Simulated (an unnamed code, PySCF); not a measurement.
Pair of molecules: H2O (SMILES O) (first 3 atoms) with CHF3 (SMILES FC(F)F); geometry from B3LYP-D3(BJ)/def2-TZVP, rigid monomers moved along the line of their centres of mass till O1···H8 is 1.97 Å.
(charge 0, multiplicity 1):
```tsv
atom	x (Å)	y (Å)	z (Å)
O	0.2083	-0.0571	0.0333
H	0.3308	0.7735	-0.4386
H	0.6940	-0.7178	-0.4716
F	0.6137	1.1428	3.4488
C	0.2222	-0.0875	3.0712
F	-0.9011	-0.3912	3.7432
F	1.1775	-0.9590	3.4415
H	0.0620	-0.1264	1.9947
```

Interaction energies are E(AB) − E(A) − E(B) at the monomers' geometry in the complex; basis-set methods are counterpoise corrected.

Correlated levels freeze the cores. CBS: X⁻³ extrapolation of the correlation energy, Hartree–Fock from the larger set.

Codes used: unnamed code (Gaussian orbitals); PySCF for the dispersion terms. Values without a source in brackets are computed.

The comparison value is -121.0 meV (MP2/CBS(aug-cc-pVDZ, aug-cc-pVTZ) + ΔCCSD(T)/aug-cc-pVDZ). It is a level with limits of its own, not the exact answer.

Order these levels by how close they come to the comparison value for the interaction energy, closest first: r2SCAN/def2-TZVPPD, PBE-D3(BJ)/def2-TZVPPD, r2SCAN-D4/def2-TZVPPD, B3LYP/def2-TZVPPD. Give each level's value less the comparison value.

PBE-D3(BJ)/def2-TZVPPD (1.8 meV), r2SCAN-D4/def2-TZVPPD (12.9 meV), r2SCAN/def2-TZVPPD (21.8 meV), B3LYP/def2-TZVPPD (31.0 meV)

The unnamed code is an electronic-structure program.
